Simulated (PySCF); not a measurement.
## Spinor energies of At(67+) (astatine, charge +67)

Start: [Ar]. Calculated with PySCF 2.14 in an even-tempered Gaussian basis (17 s from 23 bohr⁻², ratio 2.4; 15 p from 30 bohr⁻², ratio 2.4; 4 d from 110 bohr⁻², ratio 2.6; 4 f from 160 bohr⁻², ratio 2.6): generalised Hartree-Fock with the X2C-1e Hamiltonian and a Gaussian nucleus; one run each with spin-orbit coupling (SO) switched off, then screened by Boettger's factors.

```json
{"spinor shell": "1s1/2", "electrons": "2", "ε, spin-free (eV)": "-101778.9", "ε, screened SO (eV)": "-101734.3", "weight of nominal j (screened SO)": "1.000", "rms radius, screened SO (bohr)": "0.0172"}
{"spinor shell": "2s1/2", "electrons": "2", "ε, spin-free (eV)": "-22942.2", "ε, screened SO (eV)": "-22929.0", "weight of nominal j (screened SO)": "1.000", "rms radius, screened SO (bohr)": "0.0688"}
{"spinor shell": "2p1/2", "electrons": "2", "ε, spin-free (eV)": "-20350.6", "ε, screened SO (eV)": "-22274.9", "weight of nominal j (screened SO)": "1.000", "rms radius, screened SO (bohr)": "0.0579"}
{"spinor shell": "2p3/2", "electrons": "4", "ε, spin-free (eV)": "-20350.6", "ε, screened SO (eV)": "-19627.6", "weight of nominal j (screened SO)": "1.000", "rms radius, screened SO (bohr)": "0.0662"}
{"spinor shell": "3s1/2", "electrons": "2", "ε, spin-free (eV)": "-9003.8", "ε, screened SO (eV)": "-8999.9", "weight of nominal j (screened SO)": "1.000", "rms radius, screened SO (bohr)": "0.167"}
{"spinor shell": "3p1/2", "electrons": "2", "ε, spin-free (eV)": "-8231.7", "ε, screened SO (eV)": "-8732.2", "weight of nominal j (screened SO)": "1.000", "rms radius, screened SO (bohr)": "0.158"}
```

Task: Where does 3p3/2 lie, and what is the 3p spin-orbit splitting (screened SO)?

Result: At -8039.0 eV, 693.24 eV above 3p1/2.

| quantity | spin-free | screened SO |
| --- | --- | --- |
| E (hartree) | -17708.03084 | -17754.74270 |
| M_J | 0 | 0 |
| ⟨J²⟩ | 0.000 | 0.000 |
| ⟨L²⟩ | 0.000 | 0.105 |
| ⟨S²⟩ | 0.000 | 0.105 |

Breit and QED terms are absent; they matter most for the inner s and p1/2 levels.

Densities and radii are taken from the X2C orbitals without a picture-change correction, which distorts them close to the nucleus.

Without spin-orbit coupling the j labels of p, d and f shells carry no meaning; the spin-free column gives the mean over the occupied spinors of each nl shell.
